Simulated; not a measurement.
Reactions of C3H5FO2Zr (`C#[C][Zr]([OH])([F])[O]C`).

Isolated molecules relaxed with PBE0-D4/def2-TZVP; ΔE leaves out vibrations. CBS: MP2 limit from def2 TZ/QZ plus the TZ coupled-cluster correction, frozen cores. DFT in def2-TZVPP. def2 core potentials past Kr. For Se, Zr outer-core shells are correlated without core-valence functions, which leaves a few kJ/mol of doubt a bond. Scalar relativity is left out up to krypton. One conformer a species, not always the lowest.

| reaction | ωB97M-V (kJ/mol) | r2SCAN-D4 (kJ/mol) | CCSD/CBS(def2) (kJ/mol) | CCSD(T)/CBS(def2) (kJ/mol) |
| --- | --- | --- | --- | --- |
| `C#[C][Zr]([OH])([F])[O]C` + `OC[SiH2]F` → `C#[C][Zr]([OH])([OH])[F]` + `COC[SiH2]F` | -1 | 1 | 1 | 1 |
| `C#[C][Zr]([OH])([F])[O]C` + `B[Se]C` → `C[O][Zr]([OH])([F])[Se]C` + `BC#C` | -20 | -24 | -19 | -18 |
| `C#[C][Zr]([OH])([F])[O]C` + `OC(O)Cl` → `COC(O)Cl` + `C#[C][Zr]([OH])([OH])[F]` | -4 | -2 | -3 | -3 |
| `C#[C][Zr]([OH])([F])[O]C` + `O[CH2][ZnH]` → `CO[CH2][ZnH]` + `C#[C][Zr]([OH])([OH])[F]` | -18 | -14 | -17 | -16 |

Largest T1 diagnostic: 0.017, for `C#[C][Zr]([OH])([OH])[F]`.

Wall-clock times of runs on species here: PBE0-D4/def2-TZVP vibrational analysis (9 runs), 63 s to 3.3 min each. They ran on 2 to 4 threads of Arm Neoverse V1 or Arm Neoverse V2 (where recorded), plus one NVIDIA H100 GPU for 2 of the runs. Some shared hosts and GPUs; development build.
